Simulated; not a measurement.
Results of a calculation; reference values are marked as such.
All-electron atom: Th4+ in [Rn].

Code: a radial shooting solver on a logarithmic mesh with Libxc functionals. Model: Dirac Kohn-Sham, PBE, spin-unpolarised, spherical densities, finite nucleus; Fermi nuclear charge, rms radius 5.7848 fm.

Energy parts (eV):
| part | energy |
|---|---|
| total | -721638.68 |
| kinetic | 872657.34 |
| electron-nucleus | -1849072.67 |
| Hartree | 267248.97 |
| exchange-correlation | -12472.32 |

Orbitals (lengths in bohr, moments of r in powers of bohr; <r^-3> diverges for s and p1/2; r(90%) holds 90 % of the orbital's charge):
orbital  occ.  eigenvalue (eV)  <r^-3>  r(90%)       <r^4>   <1/r>  small-component weight
1s1/2       2        -109697.7       -  0.0261   2.205e-07   117.8                1.21e-01
2s1/2       2        -20348.69       -  0.0924  0.00003025   29.65                2.84e-02
2p1/2       2        -19626.69       -  0.0801  0.00001738   29.63                2.85e-02
2p3/2       4        -16194.14   32620  0.0933  0.00003171   22.22                2.43e-02
3s1/2       2        -5124.115       -   0.225    0.001078   10.82                9.71e-03
3p1/2       2        -4792.053       -   0.216   0.0009164   10.73                9.67e-03
3p3/2       4        -4005.911    8014   0.241    0.001421   8.776                8.44e-03
3d3/2       4        -3469.048    1422   0.216   0.0009056   8.678                8.33e-03
3d5/2       6        -3307.688    1108   0.223    0.001028   8.274                8.02e-03
4s1/2       2        -1312.932       -   0.475     0.02217   4.631                3.49e-03
4p1/2       2        -1163.585       -   0.479     0.02270   4.524                3.39e-03
4p3/2       4        -960.9782    2086   0.529     0.03396   3.851                2.92e-03
4d3/2       4        -720.0565   345.2   0.540     0.03626   3.668                2.71e-03
4d5/2       6        -682.5693   262.0   0.556     0.04060   3.526                2.59e-03
4f5/2       6        -366.6012   63.49   0.572     0.04566   3.248                2.25e-03
4f7/2       8        -357.0435   59.58   0.580     0.04828   3.195                2.20e-03
5s1/2       2        -314.7780       -   0.986      0.4173   2.035                1.09e-03
5p1/2       2        -257.7974       -    1.04      0.5083   1.924                9.99e-04
5p3/2       4        -211.3503   476.6    1.15      0.7659   1.678                8.42e-04
5d3/2       4        -127.5926   64.18    1.33       1.352   1.454                6.57e-04
5d5/2       6        -120.7400   48.12    1.37       1.528   1.403                6.23e-04
6s1/2       2         -77.9990       -    2.15       9.305  0.8735                2.74e-04
6p1/2       2         -61.1779       -    2.38       14.11  0.7832                2.25e-04
6p3/2       4         -52.7658   85.52    2.65       21.38  0.6918                1.85e-04

The highest occupied level is 6p3/2 at -52.766 eV. Summed over all electrons, <r^2> = 47.37 bohr^2, which gives a Langevin (diamagnetic) susceptibility term of -37.5 x 10^-6 cm^3/mol.

Cost: the run behind this took 0.21 s (wall time) on one thread of Arm Neoverse N1. The host was shared, so the time is rough.
